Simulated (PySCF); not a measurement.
## How exact exchange moves a shielding

Molecule: `InChI=1S/C3H7ClSi2/c4-3-1-2-5-6-3/h1H,2,5-6H2`.

Geometry (Å), atoms numbered from 1 in this order:
```xyz
13

Cl    2.579   -0.859   -0.205
C     1.107   -0.125    0.369
C    -0.070   -0.764    0.244
C    -1.378   -0.195    0.715
Si   -1.146    1.545    1.487
Si    1.167    1.584    1.166
H    -0.086   -1.757   -0.226
H    -2.091   -0.147   -0.127
H    -1.842   -0.877    1.449
H    -1.907    2.586    0.731
H    -1.586    1.574    2.915
H     2.015    1.578    2.396
H     1.704    2.605    0.218
```

GIAO shieldings (ppm, equivalent atoms averaged) in PySCF 2.14 on the PBE0-D3(BJ)/def2-SVP geometry, basis pcSseg-1, gas phase, non-relativistic:

```csv
functional,exact exchange (%),σ(Cl1),σ(C4),σ(Si5),σ(Si6)
BLYP,0,650.1,157.6,390.6,391.5
BP86,0,659.7,162.3,401.0,401.3
PBE,0,658.8,162.7,403.3,403.3
B3LYP,20,686.1,163.6,403.5,402.7
PBE0,25,702.8,169.4,418.5,416.8
BHandHLYP,50,734.6,171.0,422.0,419.8
HF,100,807.4,181.8,454.1,451.2
```

**Question.** Fit each shielding as a line in the percentage of exact exchange.

**Answer.** σ(Cl1) = 657.7 + 1.52 x (rms 4.2 ppm); σ(C4) = 161.1 + 0.21 x (rms 2.0 ppm); σ(Si5) = 398.0 + 0.55 x (rms 5.1 ppm); σ(Si6) = 398.0 + 0.52 x (rms 4.9 ppm). The functionals also differ in their semilocal parts, which the line can't hold; Hartree–Fock has no correlation at all.

**Question.** What does the line predict for mPW1PW91 (25 %), and what does the run give?

**Answer.** σ(Cl1): 695.7 predicted, 701.7 computed; σ(C4): 166.3 predicted, 168.5 computed; σ(Si5): 411.8 predicted, 415.8 computed; σ(Si6): 411.0 predicted, 414.4 computed ppm.

Timing: 8 timed runs behind this (inputs of 13 atoms) took 5.7 to 18 s of wall time each (median 16 s), on one thread of Intel Xeon 6975P-C. Of these: HF/pcSseg-1 NMR shielding, 5.7 s; B3LYP/pcSseg-1 NMR shielding, 10 s; BLYP/pcSseg-1 NMR shielding, 16 s; BP86/pcSseg-1 NMR shielding, 16 s; mPW1PW91/pcSseg-1 NMR shielding, 17 s; BHandHLYP/pcSseg-1 NMR shielding, 18 s. The times give a sense of scale, and aren't a controlled comparison. The hosts were shared, so the times are rough.
